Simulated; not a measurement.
Consider the substitution at a C–C bond: `CC#CCCCC` + CH₃NH₂ → `CCCCNC` + `C#CC`.

Calculated with an electronic-structure code (gas phase, PBE0-D4/def2-TZVP geometries, no zero-point term in ΔE). CCSD(T)/CBS is the MP2 limit (def2-TZVPP, def2-QZVPP) plus CCSD(T) − MP2 in def2-TZVPP, frozen cores. This one scheme is used for every species. Functionals use def2-TZVPP. B3LYP here is the variant with VWN-RPA as its local correlation; programs differ in this. One conformer a species, not always the lowest.

Task: Is it downhill or uphill in electronic energy at CCSD(T)/CBS, and by how much? (Best estimate.)

Result: the program gave: Uphill: ΔE = +40.0 kJ/mol.

Task: What do these levels give: PBE-D4, ωB97X-V, ωB97M-V, PBE, r2SCAN, PBE0, B3LYP, HF/def2-TZVPP, CCSD/def2-TZVPP, HF/def2-QZVPP, MP2/def2-QZVPP, HF/CBS(def2)? (An estimate is asked.)

Result: Computed: PBE-D4 43.4, ωB97X-V 38.6, ωB97M-V 38.5, PBE 45.8, r2SCAN 42.6, PBE0 46.3, B3LYP 44.6, HF/def2-TZVPP 43.5, CCSD/def2-TZVPP 38.5, HF/def2-QZVPP 43.9, MP2/def2-QZVPP 43.5, HF/CBS(def2) 44.0 kJ/mol.

Largest T1 diagnostic among the species: 0.011.

The D4 term adds −3.7 kJ/mol with B3LYP and −2.0 kJ/mol with PBE0; it sums over pairs of atoms, weighted by their polarisabilities, and B3LYP, whose exchange is more repulsive, gets the larger term.

Wall-clock times of runs on species here (7 to 19 atoms): PBE0-D4/def2-TZVPP single point (4 runs), 0.75 to 3.5 s each on 2 to 4 threads, plus one NVIDIA H100 GPU for 2 of the runs; PBE0-D4/def2-TZVP vibrational analysis (2 runs), 21 to 25 s each on 2 to 4 threads. They ran on AMD EPYC 7R13 or Arm Neoverse V1 (where recorded). Some hosts and some GPUs were shared, so the times are rough. The program was a development build.
